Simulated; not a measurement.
A set of 12 reactions (group exchange), with CCSD(T)/CBS values in kJ/mol:

```
                                                                           reaction      ΔE
                             `C[O][AlH][GeH3]` + SiH₄ → `[SiH3][AlH][GeH3]` + CH₃OH   135.0
                              `N#CC1=CCC=C1` + `C#CC#N` → `N#CC#CC#N` + `C1=CCC=C1`    27.8
     `[NH2][Mo](=[O])([F])=[S]` + `N#COCO` → `[NH2][Mo](=[O])([OH])=[S]` + `N#COCF`    35.8
`[CH3][Al]([CH3])[CH2]O` + `FC(F)(F)OBCl` → `[CH3][Al]([CH3])[O]BCl` + `OCC(F)(F)F`  -235.0
                `[NH2][Y]([OH])[F]` + `C=C(C)Cl` → `[CH3][Y]([OH])[F]` + `C=C(N)Cl`   142.6
            `[SiH3][GeH2][Cl]` + `CCC(O)(O)F` → `C[CH2][GeH2][SiH3]` + `OC(O)(F)Cl`   137.1
`[CH3][Ta]([F])([F])=[S]` + `F/C=C/C(F)F` → `[F][Ta]([F])([F])=[S]` + `C/C=C/C(F)F`  -213.3
                           `CCC(C)F` + `O=[CH][GaH2]` → `[CH3][GaH][CH]=O` + `CCCF`   -20.6
                    `O[SiH](Cl)[O][GeH3]` + `CCS` → `S[CH2][GeH3]` + `CO[SiH](O)Cl`   114.2
                              `[CH3][GeH2][C]#N` + `CCO` → `N#CCCO` + `[CH3][GeH3]`    43.6
         `CO[SiH](C)N` + `[CH3][AlH][C]#N` → `[CH3][Al]([CH3])[C]#N` + `C[SiH](N)O`  -106.6
                           `N#[C][AlH][OH]` + `C=CF` → `[OH][AlH]/[CH]=C/F` + `C#N`    46.5
```

Program: an electronic-structure code. Geometries: PBE0-D4/def2-TZVP. ΔE: electronic, gas phase. CBS: MP2 limit from def2 TZ/QZ plus the TZ coupled-cluster correction, frozen cores. This one scheme is used for every species. Double bonds are as drawn, so ΔE can hold a change between cis and trans. DFT in def2-TZVPP. B3LYP here is the variant with VWN-RPA as its local correlation; programs differ in this. Elements past krypton have def2 core potentials. For Ga, Ge, Mo, Ta, Y outer-core shells are correlated without core-valence functions, which leaves a few kJ/mol of doubt a bond. Scalar relativity is left out up to krypton. One conformer a species, not always the lowest. Close contacts that the SMILES don't draw, and that count in the energies: Cl···Al 2.55 Å in `[CH3][Al]([CH3])[O]BCl`.

Question: Give the mean, mean absolute and largest difference (level minus CCSD(T)/CBS, kJ/mol) for: PBE0-D4, B3LYP-D4, ωB97X-V, ωB97M-V, B2PLYP, PBE0, B3LYP, MP2/def2-TZVPP, SCS-MP2/def2-TZVPP, HF/def2-QZVPP, MP2/def2-QZVPP, HF/CBS(def2), MP2/CBS(def2), CCSD/CBS(def2). (Best estimate.)

Answer: the program gave:
```tsv
level	mean	mean absolute	largest
PBE0-D4	-2.9	6.9	-16.1
B3LYP-D4	0.3	4.4	-9.8
ωB97X-V	1.6	4.1	9.6
ωB97M-V	1.3	3.3	-7.6
B2PLYP	0.9	4.0	-9.8
PBE0	-2.8	7.0	-16.7
B3LYP	0.5	5.3	15.6
MP2/def2-TZVPP	-0.1	3.8	11.6
SCS-MP2/def2-TZVPP	2.2	4.0	13.1
HF/def2-QZVPP	9.3	10.9	27.7
MP2/def2-QZVPP	-0.6	4.3	11.3
HF/CBS(def2)	9.4	10.9	27.8
MP2/CBS(def2)	-1.2	4.5	10.2
CCSD/CBS(def2)	1.3	1.5	4.7
```

The largest T1 diagnostic in the set is 0.025, for `[NH2][Mo](=[O])([OH])=[S]` (customary mark 0.02).

CCSD(T)/CBS is a level of theory with its own doubt, and the functionals carry their triple-zeta basis error, so these figures describe this set and don't rank the functionals.

Wall-clock times of runs on species here (3 to 14 atoms): PBE0-D4/def2-TZVPP single point (48 runs), 0.3 to 13 s each on 2 to 4 threads, plus one NVIDIA H100 GPU for 4 of the runs; wB97X-V/def2-TZVPP single point (48 runs), 0.85 to 29 s each on 2 to 4 threads, plus one NVIDIA H100 GPU for 4 of the runs; wB97M-V/def2-TZVPP single point (48 runs), 0.95 to 41 s each on 2 to 4 threads, plus one NVIDIA H100 GPU for 4 of the runs; CCSD(T)/def2-QZVPP single point (6 runs), 3.6 to 87 s each on 2 threads, plus one NVIDIA H100 GPU for 3 of the runs; PBE0-D4/def2-TZVP relaxation (48 runs), 1.3 s to 4.2 min each on 2 to 4 threads, plus one NVIDIA H100 GPU for 6 of the runs; PBE0-D4/def2-TZVP vibrational analysis (39 runs), 3.6 s to 7.1 min each on 2 to 4 threads. They ran on various AMD EPYC, Arm Neoverse and Intel Xeon processors (where recorded). Some hosts and some GPUs were shared, so the times are rough. The program was a development build.
